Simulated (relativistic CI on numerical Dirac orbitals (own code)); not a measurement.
Inner-shell lines of Cd²²⁺

These numbers are calculated, not measured: Dirac-Coulomb-Breit CI, KLI orbitals optimised for each configuration, QED by a radiative potential, unscaled Slater integrals (own radial code, finite nucleus).

Configurations in the expansion (outside the closed core 2s2 2p6 3s2 3p6): 1s²3d⁸, 1s3d⁸4p. Levels of other configurations are missing.

The table holds the strongest lines. The upper levels have an inner-shell vacancy. Auger decay, open to those above the ionisation limit, is not computed, and radiative decays to configurations outside the model are missing too. Absolute energies can be off by a few tenths of a per cent, so close lines can change order. LS names give the leading component, which can be well under half, for lower levels too. Brackets number the levels in order of energy.

```csv
E (eV),Upper,Lower,A (s⁻¹),gA (s⁻¹)
26851.6,1s3d⁸4p ³D°3 [14],1s²3d⁸ ¹D2 [2],6.51e+13,4.55e+14
26851.8,1s3d⁸4p ³D°3 [11],1s²3d⁸ ³F4 [1],9.05e+13,6.34e+14
26851.9,1s3d⁸4p ³G°5 [12],1s²3d⁸ ³F4 [1],7.39e+13,8.13e+14
26852.4,1s3d⁸4p ⁵G°4 [19],1s²3d⁸ ³F3 [3],7.30e+13,6.57e+14
26852.4,1s3d⁸4p ³H°5 [41],1s²3d⁸ ¹G4 [7],8.65e+13,9.52e+14
26852.6,1s3d⁸4p ³D°3 [25],1s²3d⁸ ³P2 [4],4.98e+13,3.48e+14
26852.6,1s3d⁸4p ³G°4 [13],1s²3d⁸ ³F4 [1],3.31e+13,2.98e+14
26853.0,1s3d⁸4p ³D°2 [21],1s²3d⁸ ³F3 [3],7.44e+13,3.72e+14
26853.7,1s3d⁸4p ¹F°3 [46],1s²3d⁸ ¹G4 [7],6.60e+13,4.62e+14
26863.6,1s3d⁸4p ³D°3 [77],1s²3d⁸ ¹G4 [7],5.11e+13,3.57e+14
26864.0,1s3d⁸4p ³G°5 [28],1s²3d⁸ ³F4 [1],1.77e+14,1.95e+15
26864.3,1s3d⁸4p ³F°2 [45],1s²3d⁸ ¹D2 [2],6.51e+13,3.26e+14
26864.3,1s3d⁸4p ¹F°3 [46],1s²3d⁸ ¹D2 [2],6.41e+13,4.49e+14
26864.3,1s3d⁸4p ¹H°5 [79],1s²3d⁸ ¹G4 [7],1.38e+14,1.52e+15
26865.1,1s3d⁸4p ³G°4 [56],1s²3d⁸ ³F3 [3],1.85e+14,1.66e+15
26865.1,1s3d⁸4p ³F°4 [33],1s²3d⁸ ³F4 [1],1.91e+14,1.72e+15
26865.4,1s3d⁸4p ¹D°2 [51],1s²3d⁸ ¹D2 [2],5.81e+13,2.91e+14
26865.5,1s3d⁸4p ¹F°3 [52],1s²3d⁸ ¹D2 [2],1.20e+14,8.40e+14
26865.6,1s3d⁸4p ³G°4 [83],1s²3d⁸ ¹G4 [7],3.35e+13,3.02e+14
26865.7,1s3d⁸4p ³D°3 [69],1s²3d⁸ ³P2 [4],1.72e+14,1.20e+15
26865.9,1s3d⁸4p ³D°1 [75],1s²3d⁸ ³P0 [5],1.69e+14,5.06e+14
26865.9,1s3d⁸4p ³P°2 [70],1s²3d⁸ ³P2 [4],9.80e+13,4.90e+14
26865.9,1s3d⁸4p ³F°3 [61],1s²3d⁸ ³F3 [3],1.68e+14,1.18e+15
26866.0,1s3d⁸4p ³D°3 [36],1s²3d⁸ ³F4 [1],1.21e+14,8.50e+14
26866.2,1s3d⁸4p ³F°2 [92],1s²3d⁸ ¹D2 [8],1.47e+14,7.36e+14
26866.3,1s3d⁸4p ³G°3 [85],1s²3d⁸ ¹G4 [7],4.51e+13,3.16e+14
26866.3,1s3d⁸4p ³G°5 [86],1s²3d⁸ ¹G4 [7],4.34e+13,4.77e+14
26866.4,1s3d⁸4p ³D°2 [82],1s²3d⁸ ³P1 [6],1.16e+14,5.80e+14
26866.5,1s3d⁸4p ³D°1 [72],1s²3d⁸ ³P2 [4],1.14e+14,3.43e+14
26866.9,1s3d⁸4p ¹F°3 [94],1s²3d⁸ ¹D2 [8],1.73e+14,1.21e+15
26867.0,1s3d⁸4p ¹P°1 [99],1s²3d⁸ ¹S0 [9],1.90e+14,5.71e+14
26867.0,1s3d⁸4p ³P°1 [95],1s²3d⁸ ¹D2 [8],1.22e+14,3.65e+14
26867.3,1s3d⁸4p ³D°1 [84],1s²3d⁸ ³P1 [6],1.59e+14,4.78e+14
26867.6,1s3d⁸4p ³D°2 [62],1s²3d⁸ ³F3 [3],7.33e+13,3.67e+14
26868.0,1s3d⁸4p ¹G°4 [91],1s²3d⁸ ¹G4 [7],1.91e+14,1.72e+15
```

Timing: the run behind this took 0.16 s on one thread (processor not recorded).
